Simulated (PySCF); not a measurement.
Compound: C3H7PSi.
Atom-mapped SMILES: `[CH3:1][C:2]#[C:3][SiH2:4][PH2:5]` (hydrogens: H6, H7, H8 on C1; H9, H10 on Si4; H11, H12 on P5)

Computed by this run: PySCF 2.14.0, PBE0-D3(BJ)/def2-SVP geometry optimisation, gas phase; density fitting, grid level 1; the optimiser is geomeTRIC in internal coordinates, started from a GFN2-xTB structure with every atom displaced at random (about 0.01 Å).

Step 0: E = -20371.7046 eV
```
atom  x, y, z in Å  |  force x, y, z in eV/Å
C1      2.4973    0.3683   -0.2911   -1.527   1.454  -0.151
C2      1.1275    0.0652    0.1219    0.625  -0.110  -0.039
C3     -0.0031   -0.2113    0.4788    0.425   0.089  -0.046
Si4    -1.7041   -0.5673    0.9284   -0.619   0.330  -0.237
P5     -3.1533    0.2656   -0.6115   -1.215  -0.153   1.277
H6      2.4425    1.0033   -1.2045    0.237  -0.265   0.265
H7      2.9981    0.9522    0.4870    0.207   0.050   0.140
H8      3.0509   -0.5142   -0.5029    0.727  -1.115  -0.262
H9     -1.9422   -2.0166    0.9826   -0.031  -0.433   0.089
H10    -2.0555    0.0622    2.2250   -0.009   0.024   0.179
H11    -2.4529   -0.2013   -1.6826    0.833  -0.650  -1.253
H12    -2.5305    1.5092   -0.6609    0.347   0.781   0.040
```

Step 1: E = -20371.8268 eV
```
atom  x, y, z in Å  |  force x, y, z in eV/Å
C1      2.5149    0.3868   -0.2756    0.254  -0.404  -0.039
C2      1.1536    0.0650    0.1011   -0.091   0.091   0.006
C3      0.0049   -0.1860    0.4269    0.044  -0.009  -0.058
Si4    -1.7230   -0.5400    0.8875   -0.020  -0.083   0.128
P5     -3.2579    0.2568   -0.5795    0.314   0.024  -0.263
H6      2.5488    1.0179   -1.1737   -0.051   0.073  -0.078
H7      3.0343    0.9216    0.5338    0.007   0.006   0.027
H8      3.0908   -0.5375   -0.4982   -0.154   0.271   0.087
H9     -1.9221   -2.0176    1.0021   -0.005   0.028  -0.046
H10    -2.0048    0.0658    2.2244   -0.033   0.028  -0.034
H11    -2.5438   -0.2622   -1.7263   -0.175   0.140   0.281
H12    -2.6209    1.5446   -0.6524   -0.090  -0.165  -0.012
```

Q: Estimate the geometry and energy of step 2. (The exact step hangs on the optimiser's Hessian estimate; all steps are aligned on step 1, rigid shifts and turns removed.)

A: E = -20371.8351 eV, largest force 0.101 eV/Å
```
atom  x, y, z in Å  |  force x, y, z in eV/Å
C1      2.5136    0.3839   -0.2795    0.062  -0.070  -0.040
C2      1.1510    0.0697    0.1035   -0.022   0.043   0.006
C3      0.0042   -0.1839    0.4327    0.002  -0.018  -0.008
Si4    -1.7231   -0.5438    0.8951   -0.005  -0.023   0.063
P5     -3.2422    0.2557   -0.5832    0.066  -0.008  -0.063
H6      2.5369    1.0170   -1.1805   -0.010   0.007   0.013
H7      3.0370    0.9199    0.5275   -0.005   0.008   0.000
H8      3.0838   -0.5340   -0.5002   -0.030   0.040   0.017
H9     -1.9250   -2.0201    0.9976    0.003   0.003  -0.022
H10    -2.0231    0.0660    2.2253   -0.006   0.013  -0.014
H11    -2.5255   -0.2531   -1.7141   -0.039   0.019   0.047
H12    -2.6129    1.5380   -0.6539   -0.016  -0.013   0.001
```

The energy changes by -0.0083 eV. The first-order estimate −F·Δx gives -0.0139 eV and the mean of the old and new forces, exact on a quadratic surface, -0.0083 eV. The step makes an angle of 67° with the force vector and moves no atom by more than 0.024 Å.

What follows is the cost of the whole optimisation. Hardware: one thread of an Arm Neoverse V2, shared host with 96 logical CPUs at a one-minute load of 67. Cost: 20 s of wall time, 0.46 GiB resident at most.
